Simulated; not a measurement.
Molecular dynamics of CH7AlF2Si

Input file:

```yaml
crystal:
  periodic: [false, false, false]
  atoms:
    - { symbol: Al, position_ang: [0.7958, -1.0973, 0.3638] }
    - { symbol: C, position_ang: [1.0758, 1.0999, -0.2371] }
    - { symbol: F, position_ang: [1.5827, -1.7179, -0.9502] }
    - { symbol: F, position_ang: [1.3576, -1.4693, 1.8748] }
    - { symbol: H, position_ang: [-0.1086, 0.384, -0.103] }
    - { symbol: Si, position_ang: [-1.8038, -0.4215, 0.0373] }
    - { symbol: H, position_ang: [1.8961, 0.5491, 0.2681] }
    - { symbol: H, position_ang: [0.97, 2.0768, 0.22] }
    - { symbol: H, position_ang: [1.3129, 1.2008, -1.2916] }
    - { symbol: H, position_ang: [-2.1587, 0.7532, 0.8648] }
    - { symbol: H, position_ang: [-2.8758, -1.3872, 0.3025] }
    - { symbol: H, position_ang: [-2.0439, 0.0294, -1.3493] }
magnetization:
  spin_polarized: true
basis:
  gaussian: { orbitals: STO-3G }
hamiltonian:
  xc: pbe
md:
  timestep: 0.5
  n_steps: 150
  ensemble: nve
  temperature: 1000.0
  initial_velocities: maxwell_boltzmann
  seed: 520974
```

Launched with:

```bash
$ dft run input.yaml --threads 1 --pin off --max-ram 2048MiB --backend cpu --events-out ev --progress --plain --runs-dir out
```

It starts from a rough guess of a transition structure, not a stationary point.

Output, in part (one step line in 6, the closing report, with atoms numbered from 0):

```
md step     0: t =     0.00 fs  T =  1000.0 K  F+E_penalty+E_count = -20780.52217572 eV  E_kin = 1.292600 eV  conserved = -20779.22957573 eV  (25 SCF iters)
md step     6: t =     3.00 fs  T =  1055.0 K  F+E_penalty+E_count = -20780.59082204 eV  E_kin = 1.363705 eV  conserved = -20779.22711654 eV  (26 SCF iters)
md step    12: t =     6.00 fs  T =   862.3 K  F+E_penalty+E_count = -20780.33630047 eV  E_kin = 1.114575 eV  conserved = -20779.22172591 eV  (26 SCF iters)
md step    18: t =     9.00 fs  T =  1141.5 K  F+E_penalty+E_count = -20780.70047097 eV  E_kin = 1.475472 eV  conserved = -20779.22499901 eV  (26 SCF iters)
md step    24: t =    12.00 fs  T =  1332.4 K  F+E_penalty+E_count = -20780.94972515 eV  E_kin = 1.722325 eV  conserved = -20779.22740061 eV  (28 SCF iters)
md step    30: t =    15.00 fs  T =  1788.8 K  F+E_penalty+E_count = -20781.54080446 eV  E_kin = 2.312220 eV  conserved = -20779.22858472 eV  (26 SCF iters)
md step    36: t =    18.00 fs  T =  1714.5 K  F+E_penalty+E_count = -20781.43817285 eV  E_kin = 2.216172 eV  conserved = -20779.22200127 eV  (26 SCF iters)
md step    42: t =    21.00 fs  T =  2378.7 K  F+E_penalty+E_count = -20782.31188748 eV  E_kin = 3.074655 eV  conserved = -20779.23723266 eV  (27 SCF iters)
md step    48: t =    24.00 fs  T =  1856.2 K  F+E_penalty+E_count = -20781.62076702 eV  E_kin = 2.399291 eV  conserved = -20779.22147600 eV  (27 SCF iters)
md step    54: t =    27.00 fs  T =  2708.8 K  F+E_penalty+E_count = -20782.74273596 eV  E_kin = 3.501337 eV  conserved = -20779.24139878 eV  (27 SCF iters)
md step    60: t =    30.00 fs  T =  2316.6 K  F+E_penalty+E_count = -20782.22223094 eV  E_kin = 2.994492 eV  conserved = -20779.22773875 eV  (26 SCF iters)
md step    66: t =    33.00 fs  T =  2265.7 K  F+E_penalty+E_count = -20782.15771864 eV  E_kin = 2.928640 eV  conserved = -20779.22907855 eV  (26 SCF iters)
md step    72: t =    36.00 fs  T =  1928.5 K  F+E_penalty+E_count = -20781.71899227 eV  E_kin = 2.492813 eV  conserved = -20779.22617970 eV  (27 SCF iters)
md step    78: t =    39.00 fs  T =  1942.2 K  F+E_penalty+E_count = -20781.74061263 eV  E_kin = 2.510547 eV  conserved = -20779.23006606 eV  (26 SCF iters)
md step    84: t =    42.00 fs  T =  2430.1 K  F+E_penalty+E_count = -20782.38267387 eV  E_kin = 3.141169 eV  conserved = -20779.24150449 eV  (26 SCF iters)
md step    90: t =    45.00 fs  T =  1828.0 K  F+E_penalty+E_count = -20781.58514022 eV  E_kin = 2.362906 eV  conserved = -20779.22223409 eV  (27 SCF iters)
md step    96: t =    48.00 fs  T =  2451.9 K  F+E_penalty+E_count = -20782.40679994 eV  E_kin = 3.169286 eV  conserved = -20779.23751404 eV  (26 SCF iters)
md step   102: t =    51.00 fs  T =  1970.8 K  F+E_penalty+E_count = -20781.76717634 eV  E_kin = 2.547451 eV  conserved = -20779.21972555 eV  (26 SCF iters)
md step   108: t =    54.00 fs  T =  2329.8 K  F+E_penalty+E_count = -20782.24061615 eV  E_kin = 3.011520 eV  conserved = -20779.22909628 eV  (26 SCF iters)
md step   114: t =    57.00 fs  T =  2220.0 K  F+E_penalty+E_count = -20782.09547413 eV  E_kin = 2.869526 eV  conserved = -20779.22594839 eV  (28 SCF iters)
md step   120: t =    60.00 fs  T =  2300.8 K  F+E_penalty+E_count = -20782.20958734 eV  E_kin = 2.973987 eV  conserved = -20779.23559997 eV  (27 SCF iters)
md step   126: t =    63.00 fs  T =  2529.3 K  F+E_penalty+E_count = -20782.51540180 eV  E_kin = 3.269361 eV  conserved = -20779.24604041 eV  (28 SCF iters)
md step   132: t =    66.00 fs  T =  1513.8 K  F+E_penalty+E_count = -20781.17707865 eV  E_kin = 1.956753 eV  conserved = -20779.22032602 eV  (29 SCF iters)
md step   138: t =    69.00 fs  T =  2256.4 K  F+E_penalty+E_count = -20782.15534457 eV  E_kin = 2.916588 eV  conserved = -20779.23875630 eV  (27 SCF iters)
md step   144: t =    72.00 fs  T =  1574.0 K  F+E_penalty+E_count = -20781.25028148 eV  E_kin = 2.034518 eV  conserved = -20779.21576339 eV  (28 SCF iters)
md step   150: t =    75.00 fs  T =  2020.4 K  F+E_penalty+E_count = -20781.84069920 eV  E_kin = 2.611610 eV  conserved = -20779.22908921 eV  (27 SCF iters)
Total energy: -20781.84072796 eV, -763.7185603151 hartree
Atom 0 at     0.433933    -1.855061     0.406265 Å, force    -0.016285     1.752499    -1.048583 eV/Å
Atom 1 at     1.976932     3.328513    -0.295820 Å, force     0.746027    -0.775792     2.521803 eV/Å
Atom 2 at     1.441198    -2.051627    -0.992586 Å, force    -1.447062    -0.019088     2.087698 eV/Å
Atom 3 at     1.252224    -1.346436     1.792309 Å, force    -0.490618    -0.752901    -1.029863 eV/Å
Atom 4 at     1.186374     2.852630    -0.907485 Å, force    -0.176345     0.678810    -0.306572 eV/Å
Atom 5 at    -1.814143    -0.804049     0.112970 Å, force     1.275603     1.337748     0.759290 eV/Å
Atom 6 at     2.489361     2.348462     0.178226 Å, force    -0.473441     2.751059    -1.147426 eV/Å
Atom 7 at     1.459746     3.891952     0.645829 Å, force     1.497370    -1.107236    -2.775913 eV/Å
Atom 8 at     2.703857     4.000736    -0.948462 Å, force    -1.596334    -1.549704     1.709071 eV/Å
Atom 9 at    -1.410037     0.475422    -0.581666 Å, force    -0.224469    -0.786642     0.548595 eV/Å
Atom 10 at    -2.801967    -0.292658     1.162683 Å, force     1.347766    -0.676763    -0.506639 eV/Å
Atom 11 at    -2.745456    -1.309706    -0.829317 Å, force    -0.442212    -0.851992    -0.811460 eV/Å
Dipole moment:     0.158638    -0.422146     0.124832 e Å
```

The run went to its last step. The conserved energy stayed within 1.4 meV per atom of its start (net change 0.041 meV per atom), so the integration is sound. The system heated up, since it started high on the potential surface and ran downhill. A run of 0.075 ps of so small a system gives no equilibrium averages. The orbitals stay closed-shell, which can raise the energy where a bond breaks towards radicals; this wasn't checked here. Limits of this set-up: minimal basis.

The step under study would form Al1–Si6, C2–H5 and break Al1–C2, H5–Si6. These pairs go: Al1–Si6 2.71 → 2.50 Å, C2–H5 1.39 → 1.11 Å, Al1–C2 2.30 → 5.45 Å, H5–Si6 1.88 → 4.84 Å. In the last frame they stand as after the step (other bonds may differ from the relaxed reactants and products). Also parted: Al1–H5 1.80 → 4.95 Å. It ends as AlF2H3Si + CH4. Pairs count as bonded within 1.25 times the sum of covalent radii (0.12 Å more for H–H).

Last frame:

```xyz
12
Properties=species:S:1:pos:R:3
Al 0.434 -1.855 0.406
C 1.977 3.329 -0.296
F 1.441 -2.052 -0.993
F 1.252 -1.346 1.792
H 1.186 2.853 -0.907
Si -1.814 -0.804 0.113
H 2.489 2.349 0.178
H 1.460 3.892 0.646
H 2.704 4.001 -0.949
H -1.410 0.475 -0.582
H -2.802 -0.293 1.163
H -2.745 -1.310 -0.829
```

The run took 8.7 min on 1 thread of Intel(R) Xeon(R) Platinum 8375C CPU @ 2.90GHz (Ice Lake) (shared host), peak memory 0.14 GiB.
